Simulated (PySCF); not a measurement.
Several molecules and their computed UV-vis stick spectra, shuffled. Level of theory: PySCF, TDDFT B3LYP/def2-SVPD, vertical, gas phase, core orbitals frozen in the response. Geometries: GFN2-xTB; one conformer of each isolated species. Triplets are in the Tamm–Dancoff approximation. Ions are computed without counter-ions or solvent.

A. `CC#CCC(C)=O`
B. `C#CC[C@@H]1CCO1`
C. `CC=C=CC(=O)C`
D. `O=C=PCO`
E. `C[P@H+]1CCC(F)=C1F`

Lowest singlet levels (six at most, fewer where fewer were computed) with oscillator strengths:

1. 330 nm (f 0.000); 249 nm (f 0.000); 215 nm (f 0.065); 198 nm (f 0.317); 198 nm (f 0.019); 194 nm (f 0.223); T1 3.31 eV
2. 422 nm (f 0.001); 276 nm (f 0.010); 219 nm (f 0.047); 216 nm (f 0.115); 212 nm (f 0.022); 200 nm (f 0.021); T1 2.60 eV
3. 189 nm (f 0.007); 186 nm (f 0.001); 182 nm (f 0.007); 182 nm (f 0.003); 176 nm (f 0.002); 174 nm (f 0.000); T1 5.53 eV
4. 284 nm (f 0.000); 218 nm (f 0.007); 209 nm (f 0.000); 201 nm (f 0.007); 190 nm (f 0.002); 188 nm (f 0.001); T1 3.85 eV
5. 215 nm (f 0.004); 191 nm (f 0.231); 185 nm (f 0.012); 170 nm (f 0.017); 162 nm (f 0.004); 162 nm (f 0.033); T1 4.29 eV

Question: Match each spectrum to its molecule.

Answer: 1 = C, 2 = D, 3 = B, 4 = A, 5 = E.
- A: S1 at 4.37 eV, HOMO→LUMO (89%), HOMO-2→LUMO (10%); Löwdin shares by element: HOMO oxygen 39%, carbon 37% or more (atoms not listed hold the other 24%); LUMO carbon 55% or more, oxygen 32%; HOMO -6.86 and LUMO -0.84 eV.
- B: S1 at 6.55 eV, HOMO→LUMO (85%); Löwdin shares by element: HOMO oxygen 49%, carbon 23% or more (atoms not listed hold the other 28%); LUMO carbon 45% or more (atoms not listed hold the other 55%); HOMO -7.10 and LUMO 0.38 eV.
- C: S1 at 3.75 eV, HOMO→LUMO (97%); Löwdin shares by element: HOMO oxygen 50%, carbon 28% or more (atoms not listed hold the other 21%); LUMO carbon 56% or more, oxygen 22% (atoms not listed hold the other 21%); HOMO -6.91 and LUMO -1.68 eV.
- D: S1 at 2.93 eV, HOMO→LUMO (99%); Löwdin shares by element: HOMO phosphorus 47%, carbon 25% or more, oxygen 22%; LUMO carbon 48%, oxygen 27% or more, phosphorus 19%; HOMO -6.58 and LUMO -2.19 eV.
- E: S1 at 5.77 eV, HOMO→LUMO+1 (74%), HOMO→LUMO (25%); Löwdin shares by element: HOMO carbon 55% or more, fluorine 26% (atoms not listed hold the other 20%); LUMO carbon 45% or more, phosphorus 20%, fluorine 8% or more (atoms not listed hold the other 28%); HOMO -12.16 and LUMO -5.49 eV.

Timing: 5 timed runs behind this (TDDFT B3LYP/def2-SVPD; inputs of 8 to 16 atoms) needed 9.2 to 73 s of wall time each (median 41 s), on one thread of Arm Neoverse N1 (where recorded). Some hosts were shared with other jobs.
